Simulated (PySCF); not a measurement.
The vertical singlet excitations below were computed for one of the candidates. Level of theory: TDDFT B3LYP/def2-SVPD, vertical, gas phase, core orbitals frozen in the response (PySCF). Geometries: GFN2-xTB, one conformer each.

```json
{"state": "S1", "λ (nm)": "178.1", "f": "0.0014"}
{"state": "S2", "λ (nm)": "174.5", "f": "0.056"}
{"state": "S3", "λ (nm)": "173.4", "f": "0.027"}
{"state": "S4", "λ (nm)": "168.6", "f": "0.027"}
{"state": "S5", "λ (nm)": "166.2", "f": "0.020"}
{"state": "S6", "λ (nm)": "161.7", "f": "0.0065"}
{"state": "S7", "λ (nm)": "160.6", "f": "0.012"}
{"state": "S8", "λ (nm)": "159.4", "f": "0.024"}
```

Triplets computed (Tamm–Dancoff): 6.26, 6.31, 6.42 eV.

Question: Which structure fits?
A. `CC(C)([SiH3])CC#N`
B. `C[Si@H]([SiH3])CC#N`
C. `ClC([SiH2]CC)Cl`
D. `CC[C@@H]1[SiH2][SiH2][C@H]1F`

Answer: B. Its S1 lies at 6.96 eV; the nearest of the others has S1 at 7.24 eV. S1 is HOMO→LUMO (80%). Löwdin shares by element: HOMO silicon 39%, nitrogen 16%, carbon 16% or more (atoms not listed hold the other 29%); LUMO silicon 45%, hydrogen 11% or more, carbon 8% or more (atoms not listed hold the other 36%). At the same level the other candidates give, for their lowest levels:
- `CC[SiH2]C(Cl)Cl`: 202 nm (f 0.013); 184 nm (f 0.003); 180 nm (f 0.025); 173 nm (f 0.012); 172 nm (f 0.000); T1 5.60 eV; HOMO -7.84, LUMO -0.60 eV
- `CC(C)([SiH3])CC#N`: 171 nm (f 0.003); 161 nm (f 0.002); 160 nm (f 0.004); 158 nm (f 0.066); 154 nm (f 0.028); T1 6.47 eV; HOMO -8.27, LUMO -0.15 eV
- `CC[C@@H]1[SiH2][SiH2][C@H]1F`: 211 nm (f 0.006); 204 nm (f 0.012); 200 nm (f 0.001); 192 nm (f 0.087); 191 nm (f 0.102); T1 5.35 eV; HOMO -7.48, LUMO -0.56 eV

Conformer computed: `[CH3:1][Si@H:2]([SiH3:3])[CH2:4][C:5]#[N:6]`: C1–Si2–C4–C5 63°.

Run times: 4 timed runs behind this (TDDFT B3LYP/def2-SVPD; inputs of 14 to 18 atoms) needed 35 s to 1.7 min of wall time each, on one thread of Arm Neoverse N1 or Arm Neoverse V2. The hosts were shared, so the times are rough.
